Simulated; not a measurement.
One change: `N[SiH](F)Br` becomes `N[SiH](F)[O][SbH2]`.

PBE0-D4/def2-TZVP geometries, multiplicity 1. Each molecule was computed in one conformer, which needn't be the lowest.

Elements past krypton have def2 core potentials. Scalar relativity is left out up to krypton.

```tsv
property	`N[SiH](F)Br`
size of the dipole moment (PBE/def2-TZVPP) / D	2.47
LUMO energy (PBE0/def2-TZVPP) / eV	0.58
HOMO energy (PBE0/def2-TZVPP) / eV	-8.23
HOMO energy (ωB97M-V/def2-TZVPP) / eV	-10.56
ideal-gas entropy at 298 K and 1 bar (rigid rotor, harmonic PBE0-D4/def2-TZVP) / J/(mol·K)	329
HOMO energy (B3LYP/def2-TZVPP) / eV	-7.96
```

(1) What does the change do to each property? (Estimate.)

Answers

(1) The program gave:
| property | `N[SiH](F)[O][SbH2]` | shift |
| --- | --- | --- |
| size of the dipole moment (PBE/def2-TZVPP) / D | 2.46 | -0.01 |
| LUMO energy (PBE0/def2-TZVPP) / eV | -1.21 | -1.79 |
| HOMO energy (PBE0/def2-TZVPP) / eV | -7.44 | 0.79 |
| HOMO energy (ωB97M-V/def2-TZVPP) / eV | -9.58 | 0.98 |
| ideal-gas entropy at 298 K and 1 bar (rigid rotor, harmonic PBE0-D4/def2-TZVP) / J/(mol·K) | 385 | 56 |
| HOMO energy (B3LYP/def2-TZVPP) / eV | -7.28 | 0.68 |

With PBE0 the HOMO rises by 0.79 eV and the LUMO falls by 1.79 eV, so the gap narrows by about 2.58 eV. PBE moves the HOMO by 0.47 eV and ωB97M-V by 0.98 eV. The zero-point energy changes by 46.0 kJ/mol with +9 modes. Dipoles are sizes alone; their direction can turn. Modes under 60 cm⁻¹, often nearly free rotors, make the harmonic entropy too high.

B3LYP here is the variant with VWN-RPA as its local correlation; programs differ in this.

Spin–orbit coupling is left out; it splits and shifts lone-pair levels of the heavy atoms by tenths of an eV.

Wall times of runs on species here (7 to 10 atoms): PBE0-D4/def2-TZVPP single point (2 runs), 3.3 to 3.9 s each; B97M-V/def2-TZVPP single point (2 runs), 6.5 to 11 s each; wB97M-V/def2-TZVPP single point (2 runs), 9.1 to 14 s each; PBE0-D4/def2-TZVP relaxation (2 runs), 73 to 77 s each; PBE0-D4/def2-TZVP vibrational analysis (2 runs), 1.9 to 3.2 min each. They ran on 2 to 4 threads of AMD EPYC 7R13 or Arm Neoverse V1. The hosts were shared, so the times are rough. The program was a development build.
